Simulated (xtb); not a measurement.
Someone meant to run GFN2-xTB (xtb) on C6H13BO2, triplet, at the geometry of the source list (a higher spin typed on purpose: for a closed-shell molecule this is an excited state).

xtb was given this input:
```
$ xtb mol.xyz --gfn 2 --chrg 0 --uhf 2 --json

# file mol.xyz
22

C    -3.29001318    0.27949049    1.65672289
C    -1.38743692    0.32805646   -0.52874537
C    -2.10742257   -1.71114701   -2.44095924
O    -1.59870830    2.75503172   -1.69867481
B     0.45315632    4.15286213   -1.08224615
O     2.20871189    2.84422679    0.24094008
C     1.44979788    0.25530200    0.37832317
C     1.84475064   -0.70486784    3.07212776
C     3.18456647   -1.22321972   -1.41086952
H    -5.17010170    0.59942113    0.89138381
H    -2.88712357    1.78824783    2.99143646
H    -3.26091140   -1.52973330    2.62426267
H    -4.08237535   -1.47077384   -2.95194118
H    -0.98964957   -1.55562255   -4.15248419
H    -1.85533311   -3.57630669   -1.62270782
H     0.68275805    6.26500902   -1.63518002
H     0.86228203    0.47167564    4.43367543
H     3.85258465   -0.63457003    3.50941039
H     1.19695253   -2.64750630    3.23955750
H     3.03055379   -0.48906112   -3.32365031
H     5.12814978   -0.97094128   -0.79217319
H     2.73518959   -3.22557352   -1.39839733
```

Output, abridged:

```
   ID    Z sym.   atoms
    1    6 C      1-3, 7-9
    2    8 O      4, 6
    3    5 B      5
    4    1 H      10-22

           -------------------------------------------------
          |                Calculation Setup                |
           -------------------------------------------------

molecular fragmentation (1/2 indicates fragments):
1222222222222222222222
# atoms in fragment 1/2:     1    21
 fragment masses (1/2) :       12.01      115.97
CMA distance (Bohr)    :   8.071
constraining FC (au)   :  0.0500

           -------------------------------------------------
          |                 G F N 2 - x T B                 |
           -------------------------------------------------

          ...................................................
          :                      SETUP                      :
          :.................................................:
          :  # basis functions                  49          :
          :  # atomic orbitals                  49          :
          :  # shells                           31          :
          :  # electrons                        52          :
          :  max. iterations                   250          :
          :  Hamiltonian                  GFN2-xTB          :
          :  restarted?                      false          :
          :  GBSA solvation                  false          :
          :  PC potential                    false          :
          :  electronic temp.          300.0000000     K    :
          :  accuracy                    1.0000000          :
          :  -> integral cutoff          0.2500000E+02      :
          :  -> integral neglect         0.1000000E-07      :
          :  -> SCF convergence          0.1000000E-05 Eh   :
          :  -> wf. convergence          0.1000000E-03 e    :
          :  Broyden damping             0.4000000          :
          :  net charge                          0          :
          :  unpaired electrons                  2          :
          ...................................................

 iter      E             dE          RMSdq      gap      omega  full diag
   1    -19.3301522 -0.193302E+02  0.163E+01    0.20       0.0  T
   2      3.5166525  0.228468E+02  0.258E+01    0.56       1.0  T
   3      4.3094859  0.792833E+00  0.210E+01    0.35       1.0  T
   4    -13.5129963 -0.178225E+02  0.148E+01    0.01       1.0  T
   5    -22.5297819 -0.901679E+01  0.102E+01    0.13       1.0  T
[...]
         :: total energy             -25.696103316347 Eh    ::
[...]
     1   6 C    2.707 --    10 H    0.752    11 H    0.748    12 H    0.746
                             2 C    0.381
     2   6 C    2.497 --     4 O    0.815     7 C    0.390     3 C    0.388
                             1 C    0.381
     3   6 C    2.715 --    13 H    0.752    14 H    0.749    15 H    0.746
                             2 C    0.388
     4   8 O    1.924 --     5 B    0.900     2 C    0.815
     5   5 B    2.696 --     6 O    0.900     4 O    0.900    16 H    0.888
     6   8 O    1.925 --     5 B    0.900     7 C    0.816
     7   6 C    2.498 --     6 O    0.816     2 C    0.390     8 C    0.387
                             9 C    0.381
     8   6 C    2.714 --    18 H    0.752    17 H    0.749    19 H    0.745
                             7 C    0.387
     9   6 C    2.707 --    21 H    0.752    20 H    0.748    22 H    0.746
                             7 C    0.381
    10   1 H    0.951 --     1 C    0.752
    11   1 H    0.954 --     1 C    0.748
    12   1 H    0.960 --     1 C    0.746
    13   1 H    0.950 --     3 C    0.752
    14   1 H    0.956 --     3 C    0.749
    15   1 H    0.953 --     3 C    0.746
    16   1 H    0.992 --     5 B    0.888
    17   1 H    0.956 --     8 C    0.749
    18   1 H    0.950 --     8 C    0.752
    19   1 H    0.953 --     8 C    0.745
    20   1 H    0.954 --     9 C    0.748
    21   1 H    0.951 --     9 C    0.752
    22   1 H    0.960 --     9 C    0.746
 ---------------------------------------------------------------------------

Topologies differ in total number of bonds
Writing topology from bond orders to xtbtopo.mol

molecular dipole:
                 x           y           z       tot (Debye)
 q only:       -0.137      -1.262       0.329
   full:       -0.148      -1.360       0.355       3.593
molecular quadrupole (traceless):
                xx          xy          yy          xz          yz          zz
 q only:       -6.282      -1.199       4.282      -9.015       0.428       2.000
  q+dip:       -5.748      -0.998       4.689      -8.230      -0.036       1.059
   full:       -5.767      -1.575       2.575      -9.413       1.307       3.192

           -------------------------------------------------
          | TOTAL ENERGY              -25.696103316347 Eh   |
          | GRADIENT NORM               0.225049838785 Eh/α |
          | HOMO-LUMO GAP               0.193928848208 eV   |
           -------------------------------------------------

normal termination of xtb
```

Problem. Why isn't this the intended calculation, and what should change?

Solution. Coordinates in bohr were typed where the program reads ångström. The run ends without an error, but with the wrong result: -25.69610 Eh against -28.66772 Eh for the correct input (2.97 Eh). Signs: gap 0.19 eV in place of 2.64 eV; C–C Wiberg bond orders of 0.38 to 0.39 in place of 0.92 to 0.96. The gradient norm is no sign here: 0.225 Eh/bohr against 0.218 Eh/bohr for the correct input. Mend: convert the coordinates to ångström or declare the unit.
```diff
-C    -3.29001318    0.27949049    1.65672289
-C    -1.38743692    0.32805646   -0.52874537
-C    -2.10742257   -1.71114701   -2.44095924
-O    -1.59870830    2.75503172   -1.69867481
-B     0.45315632    4.15286213   -1.08224615
-O     2.20871189    2.84422679    0.24094008
-C     1.44979788    0.25530200    0.37832317
-C     1.84475064   -0.70486784    3.07212776
-C     3.18456647   -1.22321972   -1.41086952
-H    -5.17010170    0.59942113    0.89138381
-H    -2.88712357    1.78824783    2.99143646
-H    -3.26091140   -1.52973330    2.62426267
-H    -4.08237535   -1.47077384   -2.95194118
-H    -0.98964957   -1.55562255   -4.15248419
-H    -1.85533311   -3.57630669   -1.62270782
-H     0.68275805    6.26500902   -1.63518002
-H     0.86228203    0.47167564    4.43367543
-H     3.85258465   -0.63457003    3.50941039
-H     1.19695253   -2.64750630    3.23955750
-H     3.03055379   -0.48906112   -3.32365031
-H     5.12814978   -0.97094128   -0.79217319
-H     2.73518959   -3.22557352   -1.39839733
+C     -1.74100000     0.14790000     0.87670000
+C     -0.73420000     0.17360000    -0.27980000
+C     -1.11520000    -0.90550000    -1.29170000
+O     -0.84600000     1.45790000    -0.89890000
+B      0.23980000     2.19760000    -0.57270000
+O      1.16880000     1.50510000     0.12750000
+C      0.76720000     0.13510000     0.20020000
+C      0.97620000    -0.37300000     1.62570000
+C      1.68520000    -0.64730000    -0.74660000
+H     -2.73590000     0.31720000     0.47170000
+H     -1.52780000     0.94630000     1.58300000
+H     -1.72560000    -0.80950000     1.38870000
+H     -2.16030000    -0.77830000    -1.56210000
+H     -0.52370000    -0.82320000    -2.19740000
+H     -0.98180000    -1.89250000    -0.85870000
+H      0.36130000     3.31530000    -0.86530000
+H      0.45630000     0.24960000     2.34620000
+H      2.03870000    -0.33580000     1.85710000
+H      0.63340000    -1.40100000     1.71430000
+H      1.60370000    -0.25880000    -1.75880000
+H      2.71370000    -0.51380000    -0.41920000
+H      1.44740000    -1.70690000    -0.74000000
```
